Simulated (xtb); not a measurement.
C₆H₄Cl, charge +1, singlet, geometry from GFN2-xTB (a state made from the parent by changing its charge), atoms displaced at random by about 0.02 Å a coordinate; GFN1-xTB with ALPB(benzene) (xtb 6.7.1).

Here is a job for xtb.
```
$ xtb mol.xyz --gfn 1 --chrg 1 --opt --alpb benzene --json

# file mol.xyz
11

Cl     2.20134233    -0.55023814    -0.07697815
C      0.52760662    -0.24296837    -0.01356858
C     -0.49953335    -0.97573677    -0.00227126
C     -1.83288526    -0.80079286     0.04053243
C     -2.24315697     0.55807885     0.06066299
C     -1.25454011     1.48699232     0.04365649
C      0.10121382     1.11865194     0.00941510
H     -2.58233700    -1.58920800     0.09286399
H     -3.27649555     0.75170961     0.08912546
H     -1.48643104     2.52358585     0.04390388
H      0.88817247     1.90664556     0.02182763
```

Q: Predict the main parts of the log of this xtb run.

A: 
```
   ID    Z sym.   atoms
    1   17 Cl     1
    2    6 C      2-7
    3    1 H      8-11

           -------------------------------------------------
          |                Calculation Setup                |
           -------------------------------------------------

           -------------------------------------------------
          |                 G F N 1 - x T B                 |
           -------------------------------------------------

      * Solvation model:               ALPB
        Solvent                        benzene
        Parameter file                 internal GFN1-xTB/ALPB
        Dielectric constant                7.0000E+00
        Reference state                gsolv [1 M gas/solution]
        Free energy shift                  5.0562E-03 Eh       3.1728E+00 kcal/mol
        Temperature                        2.9815E+02 K
        Density                            8.6700E-01 kg/L
        Solvent mass                       7.8110E+01 g/mol
        Interaction kernel             P16
        Born radius scaling (c1)           1.7593E+00
        Born radii integrator          GBOBC
        Born offset                        0.0000E+00 a0       0.0000E+00 AA
        H-bond correction              false
        Ion screening                  false
        Surface tension                    1.0000E-05 Eh       1.5569E+01 dyn/cm
        Grid points                               230 per atom

          ...................................................
          :                      SETUP                      :
          :.................................................:
          :  # basis functions                  42          :
          :  # atomic orbitals                  41          :
          :  # shells                           23          :
          :  # electrons                        34          :
          :  # halogen bonds                     0          :
          :  max. iterations                   250          :
          :  Hamiltonian                  GFN1-xTB          :
          :  restarted?                      false          :
          :  GBSA solvation                   true          :
          :  PC potential                    false          :
          :  electronic temp.          300.0000000     K    :
          :  accuracy                    1.0000000          :
          :  -> integral cutoff          0.2500000E+02      :
          :  -> integral neglect         0.1000000E-07      :
          :  -> SCF convergence          0.1000000E-05 Eh   :
          :  -> wf. convergence          0.2000000E-04 e    :
          :  Broyden damping             0.4000000          :
          :  net charge                          1          :
          :  unpaired electrons                  0          :
          ...................................................

 iter      E             dE          RMSdq      gap      omega  full diag
   1    -18.8251667 -0.188252E+02  0.928E+00    1.88       0.0  T
   2    -18.8528044 -0.276378E-01  0.560E+00    0.91       1.0  T
   3    -18.8105155  0.422889E-01  0.219E+00    2.11       1.0  T
   4    -18.8645492 -0.540337E-01  0.213E-01    1.34       1.0  T
   5    -18.8647784 -0.229150E-03  0.674E-02    1.29       1.0  T
   6    -18.8648011 -0.226712E-04  0.162E-02    1.27       1.9  T
   7    -18.8648021 -0.102995E-05  0.551E-03    1.27       5.5  T
   8    -18.8648024 -0.338253E-06  0.213E-03    1.27      14.2  T
   9    -18.8648025 -0.170296E-07  0.358E-04    1.27      84.3  T
  10    -18.8648025 -0.185853E-09  0.719E-05    1.27     419.5  T
  11    -18.8648025 -0.391900E-10  0.148E-05    1.27    2034.7  T

   *** convergence criteria satisfied after 11 iterations ***

         :::::::::::::::::::::::::::::::::::::::::::::::::::::
         ::                     SUMMARY                     ::
         :::::::::::::::::::::::::::::::::::::::::::::::::::::
         :: total energy             -18.550763150211 Eh    ::
[...]
 * total energy  :   -18.5507632 Eh     change       -0.4547474E-12 Eh
 * total energy  :   -18.5605948 Eh     change       -0.9831678E-02 Eh
 * total energy  :   -18.5617944 Eh     change       -0.1199589E-02 Eh
 * total energy  :   -18.5620446 Eh     change       -0.2501696E-03 Eh
 * total energy  :   -18.5621248 Eh     change       -0.8021152E-04 Eh
 * total energy  :   -18.5621470 Eh     change       -0.2220114E-04 Eh
 * total energy  :   -18.5621531 Eh     change       -0.6097636E-05 Eh
 * total energy  :   -18.5621561 Eh     change       -0.3011587E-05 Eh
 * total energy  :   -18.5621570 Eh     change       -0.8654998E-06 Eh
   *** GEOMETRY OPTIMIZATION CONVERGED AFTER 9 ITERATIONS ***
         :: total energy             -18.562156973462 Eh    ::
[...]
        12        2.0000           -0.5934754             -16.1493
        13        2.0000           -0.5768984             -15.6982
        14        2.0000           -0.5729228             -15.5900
        15        2.0000           -0.5507816             -14.9875
        16        2.0000           -0.5309392             -14.4476
        17        2.0000           -0.5137482             -13.9798 (HOMO)
        18                         -0.4623401             -12.5809 (LUMO)
        19                         -0.3758038             -10.2261
        20                         -0.3541623              -9.6372
        21                         -0.2672064              -7.2711
        22                         -0.2445381              -6.6542
        23                         -0.1796867              -4.8895
        24                         -0.1711210              -4.6564
        25                         -0.1637487              -4.4558
        26                         -0.1448145              -3.9406
        27                         -0.1389929              -3.7822
        28                         -0.1350911              -3.6760
       ...                                ...                  ...
        41                          0.6544305              17.8080
      -------------------------------------------------------------
                  HL-Gap            0.0514081 Eh            1.3989 eV
             Fermi-level           -0.4880442 Eh          -13.2804 eV

  Mulliken/CM5 charges         n(s)   n(p)   n(d)
     1Cl    0.13831  0.13730   1.935  4.938 -0.012
     2C     0.12979  0.12553   1.073  2.797  0.000
     3C     0.17313  0.16916   1.201  2.626  0.000
     4C     0.02527 -0.02734   1.066  2.909  0.000
     5C     0.02995 -0.02552   1.080  2.890  0.000
     6C     0.00390 -0.05123   1.065  2.931  0.000
     7C     0.00707 -0.04515   1.083  2.910  0.000
     8H     0.14658  0.20234   0.853  0.000  0.000
     9H     0.11257  0.16830   0.887  0.000  0.000
    10H     0.11411  0.17008   0.886  0.000  0.000
    11H     0.11933  0.17652   0.881  0.000  0.000

Wiberg/Mayer (AO) data.
largest (>0.10) Wiberg bond orders for each atom

 ---------------------------------------------------------------------------
     #   Z sym  total        # sym  WBO       # sym  WBO       # sym  WBO
 ---------------------------------------------------------------------------
     1  17 Cl   1.348 --     2 C    1.103     3 C    0.113
     2   6 C    3.966 --     3 C    1.541     7 C    1.165     1 Cl   1.103
                             5 C    0.123
     3   6 C    3.687 --     4 C    1.601     2 C    1.541     7 C    0.143
                             1 Cl   0.113     5 C    0.102
     4   6 C    3.975 --     3 C    1.601     5 C    1.280     8 H    0.917
                             7 C    0.134
     5   6 C    3.966 --     6 C    1.437     4 C    1.280     9 H    0.946
                             2 C    0.123     3 C    0.102
     6   6 C    3.987 --     7 C    1.501     5 C    1.437    10 H    0.939
     7   6 C    3.955 --     6 C    1.501     2 C    1.165    11 H    0.929
                             3 C    0.143     4 C    0.134
     8   1 H    0.977 --     4 C    0.917
     9   1 H    0.986 --     5 C    0.946
    10   1 H    0.987 --     6 C    0.939
    11   1 H    0.990 --     7 C    0.929
 ---------------------------------------------------------------------------

Topologies differ in total number of bonds
Writing topology from bond orders to xtbtopo.mol

 dipole moment from electron density (au)
     X       Y       Z
  -1.2389   0.0418   0.0386  total (Debye):    3.152

optimized geometry written to: xtbopt.xyz

           -------------------------------------------------
          | TOTAL ENERGY              -18.562156973462 Eh   |
          | GRADIENT NORM               0.000406362968 Eh/α |
          | HOMO-LUMO GAP               1.398886622511 eV   |
           -------------------------------------------------
```
